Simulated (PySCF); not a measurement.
Substituent chemical shifts

Parent skeleton `[CH3:1][O:2][CH2:3][SiH:4]([NH2:5])[O:6][SiH3:7]`; one hydrogen on atom 3 is replaced by X. Hydrogens on one atom are averaged.

How the numbers were obtained: σ from GIAO-PBE0/pcSseg-1, GFN2-xTB geometry, in PySCF (relativity neglected, one averaged value for each set of equivalent atoms, gas phase, one computed conformer).

References, each an isolated molecule treated in the same way: ¹³C (σref 186.93), ²⁹Si (σref 349.16), ¹H (σref 31.72) against TMS; ¹⁷O (σref 336.08) vs H2O; ¹⁵N (σref 267.73) against NH3.

Q: Order these by the shift of C3, most shielded first.
A. X = CN
B. X = CHO
C. X = OCH3
D. X = C2H5
E. X = COCH3
F. X = CH3

A: A (62.4 ppm), F (74.7 ppm), D (80.2 ppm), E (90.6 ppm), B (92.7 ppm), C (114.4 ppm).

Q: Order these by the shift of H(C3), most shielded first.
A. X = CH2OH
B. X = COOH
C. X = CH3
D. X = C2H5
E. X = CH2CN

A: D (2.57 ppm), A (2.75 ppm), C (3.00 ppm), E (3.31 ppm), B (3.77 ppm).

Q: Order these by the shift of O6, most shielded first.
A. X = CH3
B. X = C2H5
C. X = CH2OH
D. X = OCH3
E. X = CHO
F. X = COOH

A: C (21.0 ppm), D (26.4 ppm), A (28.5 ppm), E (34.1 ppm), B (36.2 ppm), F (39.9 ppm).

Unscaled 17O shifts of doubly bonded oxygen tend to come out too high, by tens of ppm or more. Experimental scales use liquid or dissolved standards, which lie at an offset from isolated H2O (liquid H2O: subtract about 36 ppm) and NH3 (liquid NH3: subtract about 20 ppm).

Run times: 9 timed runs behind this (PBE0/pcSseg-1 NMR shielding; inputs of 19 to 24 atoms) took 75 s to 2.5 min of wall time each (median 1.9 min), on one thread of Arm Neoverse N1. The hosts were shared with other jobs, which can slow a run.
